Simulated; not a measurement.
Polarisability of the cadmium ion Cd+, [Kr] 4d10 5s1, at imaginary frequency. Calculated with a radial shooting solver on a logarithmic mesh with Libxc functionals: scalar-relativistic Kohn-Sham, LDA (Slater exchange, Perdew-Wang correlation), spin-polarised, spherical densities, finite nucleus; open shells are filled with parallel spins first (spin-orbit coupling, left out, can overturn this in heavy ions); Fermi nuclear charge, rms radius 4.6087 fm. Response by self-consistent Sternheimer equations with the Hartree and adiabatic LDA kernel, the relativistic mass of each level held fixed and spin-orbit coupling left out.

w (hartree)  alpha1(iw) (bohr^3)  alpha2(iw) (bohr^5)
0.00266                    21.06                102.9
0.0143                     21.01                102.8
0.0360                     20.71                102.2
0.0697                     19.81                100.4
0.118                      17.94                95.99
0.186                      15.09                87.59
0.280                      11.85                74.38
0.413                      8.909                57.60
0.605                      6.528                40.42
0.892                      4.645                25.91
1.35                       3.118                15.28
2.12                       1.867                8.162
3.59                      0.9132                3.711
6.94                      0.3248                1.243
17.5                     0.07194               0.2253

Static values: alpha1 = 21.06 bohr^3 (3.121 angstrom^3; uncoupled 33.75), alpha2 = 102.9 bohr^5, alpha3 = 1081 bohr^7. C6 = 125.7, C8 = 3474, triple-dipole C9 = 1718 atomic units. One-pole (London) frequency 4 C6 / (3 alpha1^2) = 0.378 hartree, against 0.507 for minus the highest occupied eigenvalue.

Time and hardware: the calculation behind this took 3.1 s (wall time) on one thread (processor not recorded).
